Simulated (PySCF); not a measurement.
Family: organo-tetrel cages (RE)4S6. Gas-phase values, no solvent. Each species was relaxed from one start; no search for lower structures was made at this level. In the def2 sets, heavy atoms carry core potentials.

The HOMO from two functionals at the same geometries (PBE-D3(BJ)/def2-SVP), both in PySCF: PBE-D3(BJ)/def2-SVP and PBE0-D3(BJ)/def2-SVP. 

```json
[
 {"species": "(CH3Si)4S6", "PBE0-D3(BJ)/def2-SVP (eV)": "-7.21"},
 {"species": "(CH3Ge)4S6", "PBE0-D3(BJ)/def2-SVP (eV)": "-7.09"},
 {"species": "(CH3Sn)4S6", "PBE0-D3(BJ)/def2-SVP (eV)": "-7.11"},
 {"species": "(C6H5Sn)4S6", "PBE0-D3(BJ)/def2-SVP (eV)": "-7.12"}
]
```

Task: What does PBE-D3(BJ)/def2-SVP give for each?

Result: 
- (CH3Si)4S6: -5.94
- (CH3Ge)4S6: -5.80
- (CH3Sn)4S6: -5.83
- (C6H5Sn)4S6: -5.83
Over these rows, drawn at random from the members with no instability flagged (it was tested for open shells, ions and some series alone), PBE minus PBE0-D3(BJ): mean +1.28 eV, from +1.27 eV to +1.29 eV.
